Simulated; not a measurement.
`C[SiH](Cl)[SeH]` + NH₃ → `C[SiH](N)Cl` + H₂Se at 298.15 K and 1 bar (ligand exchange at the Si–Se bond).

Program: an electronic-structure code. Geometries: PBE0-D4/def2-TZVP. ΔE: electronic, gas phase. CBS: MP2 limit from def2 TZ/QZ plus the TZ coupled-cluster correction, frozen cores. This one scheme is used for every species. For Se outer-core shells are correlated without core-valence functions, which leaves a few kJ/mol of doubt a bond. Scalar relativity is left out up to krypton. One conformer a species, not always the lowest.

| species | CCSD(T)/CBS energy (Eh) | H − E (kJ/mol) | S (J/(mol·K)) |
| --- | --- | --- | --- |
| `C[SiH](Cl)[SeH]` | -3190.71776 | 167.4 | 355.6 |
| NH₃ | -56.50880 | 100.5 | 192.4 |
| `C[SiH](N)Cl` | -845.32705 | 213.2 | 331.2 |
| H₂Se | -2401.89790 | 45.8 | 219.1 |

H − E and S are ideal-gas, rigid-rotor, harmonic terms from PBE0-D4/def2-TZVP, for one conformer and one mirror image of each species. 1 Eh = 2625.50 kJ/mol, R = 8.31446 J/(mol·K).

Q: By hand: ΔE, ΔH, ΔS and ΔG.

A: ΔE = (-845.32705) + (-2401.89790) − (-3190.71776) − (-56.50880) = 0.00161 Eh = 4.2 kJ/mol. Δ(H − E) = 213.2 + 45.8 − 167.4 − 100.5 = -8.9, so ΔH = -4.7 kJ/mol. ΔS = 331.2 + 219.1 − 355.6 − 192.4 = 2.3 J/(mol·K). ΔG = -4.7 − 298.15 × (2.3)/1000 = -5.4 kJ/mol.

Q: By hand: the equilibrium constant, and the temperature at which ΔG would vanish if ΔH and ΔS stayed fixed.

A: log₁₀ K = −ΔG/(RT ln 10) = 0.9. ΔH and −TΔS have one sign here, so there is no such temperature. One of them is within its doubt of zero, so this could turn.

The number of gas molecules stays the same, so ΔS is small and ΔH decides. The sign of ΔG lies within the doubt. A doubt of 5 kJ/mol in ΔE shifts log₁₀ K by 0.9 here. Other conformers and mirror images would add mixing entropy, several J/(mol·K) or more a flexible species. These are equilibria of isolated gas molecules and say nothing of rates. Largest T1 diagnostic: 0.009 (customary marks: 0.02 for closed shells, 0.045 for open ones).

Wall times of runs on species here (3 to 10 atoms): PBE0-D4/def2-TZVP relaxation (4 runs), 2.4 to 21 s each on 2 to 4 threads, plus one NVIDIA H100 GPU for one of the runs; PBE0-D4/def2-TZVP vibrational analysis (4 runs), 4.5 to 95 s each on 2 to 4 threads, plus one NVIDIA H100 GPU for one of the runs. They ran on AMD EPYC 7R13 or Intel Xeon Platinum 8581C. The hosts and some GPUs were shared, so the times are rough. The program was a development build.
